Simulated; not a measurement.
Input:

Input:
```yaml
crystal:
  periodic: [false, false, false]
  atoms:
    - {symbol: Sc, position_ang: [-0.30994329, 0.07106844, 0.42106332]}
    - {symbol: F, position_ang: [-1.47632638, -1.06257391, -0.25697906]}
    - {symbol: F, position_ang: [0.63434471, 1.20892081, -0.83371197]}
    - {symbol: F, position_ang: [1.56518269, -0.31217326, 0.10820995]}
basis:
  gaussian:
    orbitals: def2-SVPD
total_charge: 1
magnetization: {spin_polarized: true, initial_magnetization: 1}
correlation: {method: ccsd_t, electrons: outside_noble_gas}
```

Problem. What final total energy does it print?

Solution. -1058.23129 Eh (CCSD(T)/def2-SVPD). The basis has 103 functions. For this ScF3+ doublet the reference is a saddle point of the UHF energy (-1057.56559 Eh), not the lowest UHF solution found (-1057.56833 Eh); of the two, it gives the lower CCSD energy. The run warns that the coupled-cluster amplitudes may be one of several solutions.
